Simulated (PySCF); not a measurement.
Species: C6H10FN.
Numbering: `[CH:1]#[C:2][C@H:3]([CH2:4][F:5])[N:6]([CH3:7])[CH3:8]` (hydrogens: H9 on C1; H10 on C3; H11, H12 on C4; H13, H14, H15 on C7; H16, H17, H18 on C8)

Computed geometry: GFN2-xTB, gas phase.

(1) List the bond lengths, angles and torsions at this level.

## Answers

(1) 
```tsv
bond	length (pm)	order
C1≡C2	119.7	triple
C2–C3	145.9	single
C3–C4	153.7	single
C4–F5	137.2	single
C3–N6	146.2	single
N6–C7, N6–C8	145.0	single
C1–H9	104.9	single
C3–H10	109.9	single
C4–H11	109.4	single
C4–H12	109.4	single
C7–H13, C8–H16	110.0	single
C7–H14 and 3 like bonds	108.9	single
```

Bonds in one row agree within 1 pm and their mean is given. Orders are formal, as drawn. A selection of angles:
```tsv
angle	degrees
C1–C2–C3	176.1
C2–C3–C4	110.6
C2–C3–N6	113.6
C4–C3–N6	110.2
C3–C4–F5	110.0
C3–N6–C7	113.2
C3–N6–C8	111.7
C7–N6–C8	111.2
```

Dihedral angles: C2–C3–C4–F5 80° (synclinal); C2–C3–N6–C7 57° (synclinal).

Of the pairs four or more bonds apart, C4···H15 is among the closest relative to their van der Waals radii: 2.64 Å, 91 % of the sum of Bondi's values. The C–C distances run from 1.197 Å (C1≡C2, drawn triple) to 1.537 Å (C3–C4, drawn single), a spread of 0.340 Å. N6 (tertiary amine nitrogen) is pyramidal (angles 113.2°, 111.7° and 111.2°, sum 336.1°, 0.42 Å off the plane of its three neighbours).

Point group: C1 (no symmetry element, even within 0.4 Å). No frequency check. One conformer, not necessarily the lowest.

The TDDFT wB97X-D/def2-SVPD run behind this (18 atoms in its input) took 59 s (wall time) on one thread (processor not recorded).
